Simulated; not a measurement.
Geometry (Å), basis def2-TZVPD:
```xyz
2

Ta     0.00000     0.00000    -0.02360
H      0.00000     0.00000     1.72281
```

Output of a run of the program:

```
Functional definition: wB97X
integrals: 0.03 GiB planned
435 factors; their error is unknown
integrals: 0.06 GiB planned
125 factors; integrals over basis functions are off by at most 8.0e-5 eV
mean field: 0.25 GiB planned
mean field evaluation 1: about -1561.9367 eV, gradient 1.0e1 eV
mean field evaluation 2: about -1562.4727 eV, gradient 6.6e0 eV
mean field evaluation 4: about -1562.6993 eV, gradient 3.9e-1 eV
mean field evaluation 8: about -1562.6876 eV, gradient 2.5e-2 eV
mean field evaluation 16: about -1562.6876 eV, gradient 3.2e-4 eV
mean field evaluation 32: about -1562.9938 eV, gradient 1.9e-1 eV
mean field evaluation 64: about -1562.7409 eV, gradient 4.7e-1 eV
mean field -1562.99566477 eV, -57.4390312436 hartree, gradient 2.3e-6 eV, S^2 2.013401; 10 other end points of the search recorded, 0 dependent functions left out
reference -1562.99563931 eV, -57.4390303080 hartree; 8, 6 occupied and 44, 46 virtual orbitals, 435 factors
Total energy: -1562.99563931 eV, -57.4390303080 hartree
```

**Question.** Write an input that produces this run.

**Answer.** This is not unique; one that fits is 
Input:
```yaml
crystal:
  periodic: [false, false, false]
  atoms:
    - {symbol: Ta, position_ang: [-0.00000000, -0.00000000, -0.02360009]}
    - {symbol: H, position_ang: [0.00000000, 0.00000000, 1.72280677]}
basis:
  gaussian:
    orbitals: def2-TZVPD
hamiltonian:
  xc: {name: wB97X}
magnetization: {spin_polarized: true, initial_magnetization: 2}
```
